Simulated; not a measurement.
The numbers below are computed, except where a source is named.
All-electron atom: neutral iron in [Ar] 3d5 4s2 5s1 (not the ground configuration).

Code: a radial shooting solver on a logarithmic mesh with Libxc functionals. Model: non-relativistic Kohn-Sham, BLYP, spin-polarised, spherical densities, point nucleus; open shells are filled with parallel spins first.

Energy parts (eV):
| part | energy |
|---|---|
| total | -34379.337 |
| kinetic | 34355.414 |
| electron-nucleus | -81544.166 |
| Hartree | 14313.920 |
| exchange-correlation | -1504.504 |

Orbitals (lengths in bohr, moments of r in powers of bohr; <r^-3> diverges for s and p1/2; r(90%) holds 90 % of the orbital's charge):
orbital  occ.  eigenvalue (eV)   <1/r>  r(90%)     <r^2>  <r^-3>
1s up       1        -6945.877   25.52   0.105  0.004690       -
1s down     1        -6945.868   25.52   0.105  0.004690       -
2s up       1        -818.6227   5.457   0.419   0.08626       -
2s down     1        -816.0148   5.468   0.418   0.08589       -
2p up       3        -707.9705   5.412   0.388   0.06900   462.7
2p down     3        -706.0081   5.422   0.387   0.06862   464.6
3s up       1        -104.6329   1.739    1.21    0.7609       -
3s down     1         -98.9367   1.726    1.22    0.7719       -
3p up       3         -72.1972   1.619    1.30    0.8469   59.31
3p down     3         -66.6510   1.602    1.32    0.8677   57.87
3d up       5         -19.5025   1.303    1.71     1.299   5.636
3d down     0         -14.5151   1.248    1.87     1.522   5.219
4s up       1         -10.3508  0.5104    3.84     7.589       -
4s down     1          -9.4140  0.4830    4.03     8.324       -
5s up       1          -1.5494  0.1623    11.1     66.81       -

The highest occupied level is 5s up at -1.549 eV. The configuration is held as typed, so some empty levels lie below it. Spin moment in Bohr magnetons: 6. Virial ratio -V/T = 2.00070. The spin density at the nucleus is 0.810 e/bohr^3 (1s -0.025, 2s -2.091, 3s 1.277, 4s 0.955, 5s 0.693), a Fermi contact field of 42.4 T. The electron density at the nucleus is 1.193e+04 e/bohr^3. Summed over all electrons, <r^2> = 96.49 bohr^2, which gives a Langevin (diamagnetic) susceptibility term of -76.4 x 10^-6 cm^3/mol. The density falls to 0.001 e/bohr^3 at r = 4.24 bohr.

Cost: the calculation behind this took 0.23 s of wall time on one thread (processor not recorded).
